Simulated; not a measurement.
A set of 12 reactions (ligand exchange), with CCSD(T)/CBS values in kJ/mol:

```tsv
reaction	ΔE
`[CH3][AlH][SH]` + HBr → `[CH3][AlH][Br]` + H₂S	-50.4
`B[CH]([SiH3])[ZnH]` + CH₃OH → `C[O][ZnH]` + `BC[SiH3]`	-7.1
`CO[SiH](F)[SiH3]` + CH₃NH₂ → `CN[SiH](F)OC` + SiH₄	-87.0
`CN[Si](Cl)(Cl)Cl` + `S[SiH2]Cl` → `Cl[SiH2]S[Si](Cl)(Cl)Cl` + CH₃NH₂	12.5
`[NH2][SbH][SiH3]` + `C=C[Si](O)(O)O` → `C=C[Si](O)(O)O[SiH3]` + `[NH2][SbH2]`	-71.6
`B[SiH](B)CF` + `NC[TeH]` → `BNC[TeH]` + `B[SiH2]CF`	-176.0
`[SiH3][SiH]1CO[SiH2]1` + `C[S][Sn][OH]` → `C[S][Sn][O][SiH3]` + `C1O[SiH2][SiH2]1`	-99.2
`OC([SiH3])[TeH]` + `NCN` → `NCN[SiH3]` + `OC[TeH]`	-53.7
`F[CH2][GaH][F]` + H₂S → `[F][GaH][SH]` + `CF`	-121.7
`C[SiH](C)S[SiH2]Cl` + `CNC` → `CN(C)[SiH](C)C` + `S[SiH2]Cl`	27.2
`[AlH2][O][SiH2][AlH2]` + `NCN` → `NC[NH][AlH2]` + `O[SiH2][AlH2]`	61.6
`F[Si](F)(F)[SeH]` + `CC(C)(C)N` → `CC(C)(C)N[Si](F)(F)F` + H₂Se	-22.7
```

Isolated molecules relaxed with PBE0-D4/def2-TZVP; ΔE leaves out vibrations. CCSD(T)/CBS adds triple-zeta CCSD(T) − MP2 to the extrapolated MP2 energy (def2 sets, frozen cores). This one scheme is used for every species. DFT in def2-TZVPP. B3LYP here is the variant with VWN-RPA as its local correlation; programs differ in this. def2 core potentials past Kr. For Br, Ga, Sb, Se, Sn, Te outer-core shells are correlated without core-valence functions, which leaves a few kJ/mol of doubt a bond. Scalar relativity is left out up to krypton. One conformer a species, not always the lowest.

Q: Give the mean, mean absolute and largest difference (level minus CCSD(T)/CBS, kJ/mol) for: PBE-D4, B3LYP-D4, ωB97M-V, B2PLYP, r2SCAN, PBE0, B3LYP, HF/def2-TZVPP, SCS-MP2/def2-TZVPP, CCSD/def2-TZVPP, CCSD(T)/def2-TZVPP, HF/def2-QZVPP, MP2/def2-QZVPP, CCSD/CBS(def2). (Best estimate.)

A: the program gave:
```csv
level,mean,mean absolute,largest
PBE-D4,7.1,9.9,27.1
B3LYP-D4,-1.7,2.8,-7.8
ωB97M-V,-1.4,2.3,-4.9
B2PLYP,-2.5,4.4,-9.4
r2SCAN,1.1,3.1,8.3
PBE0,4.8,5.7,17.3
B3LYP,-1.0,5.2,-13.4
HF/def2-TZVPP,-9.0,15.4,-29.9
SCS-MP2/def2-TZVPP,-4.3,5.4,-12.4
CCSD/def2-TZVPP,-2.0,4.0,9.8
CCSD(T)/def2-TZVPP,-0.9,2.5,5.2
HF/def2-QZVPP,-9.7,16.4,-32.3
MP2/def2-QZVPP,-2.7,3.5,-8.4
CCSD/CBS(def2),-1.1,2.5,4.5
```

The largest T1 diagnostic in the set is 0.017, for `C[O][ZnH]` (customary mark 0.02).

CCSD(T)/CBS is a level of theory with its own doubt, and the functionals carry their triple-zeta basis error, so these figures describe this set and don't rank the functionals.

Wall times of runs on species here (2 to 19 atoms): PBE-D4/def2-TZVPP single point (44 runs), 0.2 to 13 s each on 2 to 8 threads, plus one NVIDIA H100 GPU for 7 of the runs; B97M-V/def2-TZVPP single point (35 runs), 0.55 to 16 s each on 2 to 8 threads, plus one NVIDIA H100 GPU for 4 of the runs; MP2/def2-QZVPP single point (33 runs), 4.5 to 44 s each on 2 to 8 threads, plus one NVIDIA H100 GPU for 7 of the runs; PBE0-D4/def2-TZVP vibrational analysis (32 runs), 2.9 s to 5.1 min each on 2 to 8 threads, plus one NVIDIA H100 GPU for one of the runs. They ran on various AMD EPYC, Arm Neoverse and Intel Xeon processors (where recorded). Some hosts and some GPUs were shared, so the times are rough. The program was a development build.
